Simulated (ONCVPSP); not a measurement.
# Building the ONCV potential for Si (PBE, scalar-relativistic).

* Element: Si (Z = 14)
* Generator: ONCVPSP 4.0.1
* Type: optimised norm-conserving Vanderbilt (ONCV)
* Functional: PBE
* Relativity: scalar-relativistic
* Frozen core: [Ne]
* Valence charge: 4
* Reference configuration: 3s1 3p3
* Partial waves: 3s: rc 1.60 bohr, ncon 3, nbas 6, qcut 3.6 1/bohr, 2 projectors, debl 0.3 Ha; 3p: rc 1.40 bohr, ncon 4, nbas 7, qcut 5.5 1/bohr, 2 projectors, debl 1.9 Ha
* Local potential: polynomial inside 1.00 bohr (lpopt 5, dvloc0 0 Ha)
* Core correction: polynomial model core, fcfact 0.65

In the s channel the program set the typed energies aside and used -0.425, 0.250 Ha.

All-electron outer shells of the reference configuration (PBE, scalar-relativistic, ld1.x):

```
shell  level (eV)  outermost node (bohr)  outermost maximum (bohr)
   2s     -141.15                   0.15                      0.45
   2p      -97.20                      –                      0.39
   3s      -11.56                   0.72                      1.77
   3p       -4.67                   0.72                      2.11
```

(1) Estimate the cutoffs (Ha) at which the residual kinetic energy of the hardest occupied pseudo-wave falls to 1 and 0.1 mHa per electron.

(2) What does a ghost test show?

(3) Which valence shell sets the plane-wave cutoff?

(4) Tests: 3s2 3p2; 3s2 3p1; 3s2 3p0; 3s0 3p4. Which has the largest error in its energy relative to the reference configuration, and how large is it?

Answers

(1) 32 Ha and 70 Ha. The cutoffs count occupied waves only; projector 2 of the p channel, the hardest unoccupied one, needs 96 Ha at the loose tolerance.

(2) Ghosts flagged at negative energy: p at -57.8 eV; GHOST(+) flagged for s at 68.0 eV. A true bound ghost makes a file unfit for plane-wave use.

(3) 3p: 32 Ha for 1 mHa per electron, against 9 Ha for 3s.

(4) 3s2 3p0, with +5.9 meV (all-electron minus pseudo) on +16.92 eV.

Timing: the ONCVPSP run behind this needed 1.7 s of wall time on one thread (processor not recorded).
